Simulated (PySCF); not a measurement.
Excitations are Tamm–Dancoff values on a coarser integration grid. The basis has no diffuse functions, so Rydberg states are missing or too high.

## CH4B2O, SMILES `B/C=B\O` (charge 0, multiplicity 1)

The numbers are results of B3LYP-D3(BJ)/def2-TZVP run with PySCF, not measurements.

```yaml
HOMO: -7.02 eV
dipole_moment: 3.52 D
LUMO: -0.77 eV
HOMO–LUMO gap: 6.25 eV
S1 excitation (TDA): 5.37 eV
S1 oscillator strength: 0.022
brightest of the four lowest singlets (TDA): 5.99 eV
T1 excitation (TDA): 4.35 eV
S1–T1 gap (TDA): 1.02 eV
vertical ionisation energy (Delta-SCF): 9.49 eV
total_energy: -165.5211 Ha
cost: around 60 core-seconds (rough)
```

Bond lengths (Å): B1–C2 1.502, B1–H5 1.203, B1–H6 1.195, C2–B3 1.394, C2–H7 1.078, B3–O4 1.310, O4–H8 0.964. Angles (°): C2–B1–H5 119.7, C2–B1–H6 122.4, H5–B1–H6 117.9, B1–C2–B3 103.6, B1–C2–H7 125.9, B3–C2–H7 130.5, C2–B3–O4 174.6, B3–O4–H8 118.3.
